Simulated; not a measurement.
Reactions of C$_{2}$H$_{6}$F$_{2}$OSi (`C[SiH](F)OCF`).

Program: an electronic-structure code. Geometries: PBE0-D4/def2-TZVP. ΔE: electronic, gas phase. CBS: MP2 limit from def2 TZ/QZ plus the TZ coupled-cluster correction, frozen cores. This one scheme is used for every species, atoms too. For atomizations the MP2-based limit and the directly extrapolated one differ by several kJ/mol either way, and by 10 to 25 for some Ge, Se and Sn compounds, so smaller differences from it don't rank the levels. Functionals use def2-TZVPP. Open shells (•) are unrestricted, without spin–orbit coupling. Spin–orbit coupling would lower the free atoms: a little for C, F, O, Si. Each species was taken in one conformer, which may not be the lowest.

```tsv
reaction	B2PLYP (kJ/mol)
`C[SiH](F)OCF` + H₂ → `FCO[SiH2]F` + CH₄	-18
`C[SiH](F)OCF` → `FCO[SiH2]F` + `[CH2]` (triplet)	482
`C[SiH](F)OCF` + `BCS` → `BCSCF` + `C[SiH](O)F`	-21
`C[SiH](F)OCF` + H₂ → `CO[SiH](C)F` + H–F	-67
`C[SiH](F)OCF` → 2 C• + 2 F• + 6 H• + O• + Si•	4677
`C[SiH](F)OCF` → `CC[Si](O)(F)F`	-252
`C[SiH](F)OCF` + `N[SiH3]` → `C[SiH](F)N[SiH3]` + `OCF`	31
`C[SiH](F)OCF` + `N=C=O` → `C[SiH](F)N=C=O` + `OCF`	0
`C[SiH](F)OCF` → `[CH2]F`• + `C[SiH]([O])F`•	439
`C[SiH](F)OCF` + H₂ → `C[SiH2]OCF` + H–F	139
```

Question: Give the CCSD(T)/CBS values in the same order. (An estimate is asked.)

Answer: The calculation gave: -11, 492, -25, -74, 4737, -262, 27, 1, 462, 136 kJ/mol.

Largest T1 diagnostic: 0.018, for `N=C=O`.

Wall times of runs on species here (2 to 13 atoms): PBE0-D4/def2-TZVPP single point (19 runs), 0.05 to 12 s each; PBE0-D4/def2-TZVP vibrational analysis (17 runs), 0.15 s to 3.2 min each. They ran on 2 to 4 threads of various AMD EPYC, Arm Neoverse and Intel Xeon processors (where recorded). Some hosts were shared, and the program was a development build.
